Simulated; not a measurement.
Program: an electronic-structure code.

The input (input.yaml):

```yaml
accuracy: low
crystal:
  lattice:
    - [7.398, 0.0, 0.0]
    - [-3.699, 6.406856, 0.0]
    - [0.0, 0.0, 11.0]
  atoms:
    - { symbol: C, position: [-0.03590673, 0.00418026, 0.07509999] }
    - { symbol: C, position: [0.179418, 0.11194126, 0.09086103] }
    - { symbol: C, position: [-0.03912076, 0.32979507, 0.08455091] }
    - { symbol: C, position: [0.18220337, 0.44562449, 0.08758042] }
    - { symbol: C, position: [-0.02916442, 0.67272629, 0.08665388] }
    - { symbol: C, position: [0.18882321, 0.77625767, 0.08594706] }
    - { symbol: C, position: [0.28448339, 0.0033541, 0.09170046] }
    - { symbol: C, position: [0.51546652, 0.1224161, 0.08119041] }
    - { symbol: C, position: [0.29468187, 0.32321398, 0.08861204] }
    - { symbol: C, position: [0.52718566, 0.45818042, 0.09918084] }
    - { symbol: C, position: [0.30153174, 0.67269149, 0.09527677] }
    - { symbol: C, position: [0.5193254, 0.78390133, 0.07269396] }
    - { symbol: C, position: [0.63020053, 0.00215394, 0.06441081] }
    - { symbol: C, position: [0.85069868, 0.12593158, 0.07388422] }
    - { symbol: C, position: [0.62740111, 0.34005547, 0.10465107] }
    - { symbol: C, position: [0.84524751, 0.44851696, 0.07867333] }
    - { symbol: C, position: [0.6306093, 0.66540277, 0.06599347] }
    - { symbol: C, position: [0.85547335, 0.78162496, 0.07115441] }
basis:
  ecutwfc: 420.0
kpoints:
  mp_grid: { grid: [2, 2, 1] }
hamiltonian:
  xc: pbe
  pseudopotentials: { kind: paw, paw: { folder: soft_1 } }
scf:
  occupations: { method: fermi_dirac, width: 0.02 }
  lower_state_search: "off"
  max_iter: 75
md:
  timestep: 1
  n_steps: 25
  ensemble: nvt_langevin
  initial_velocities: maxwell_boltzmann
  seed: 673539
  friction: 0.05
```

Command:

```bash
$ dft run input.yaml --threads 1 --pin off --max-ram 3072MiB --backend cpu --events-out ev --progress --plain --runs-dir out
```

Task: What does the program answer?

Result: The program refused the input.

```
Error: invalid value for `md.temperature`: is required — the nvt_* ensembles, npt_langevin and the maxwell_boltzmann velocity draw need a target temperature in K
```

Timing: the PBE dynamics run behind this (18 atoms in its input) lasted 0.03 s of wall time on one thread of Intel Xeon Platinum 8259CL (Skylake/Cascade Lake). The host was shared, and the program was a development build.
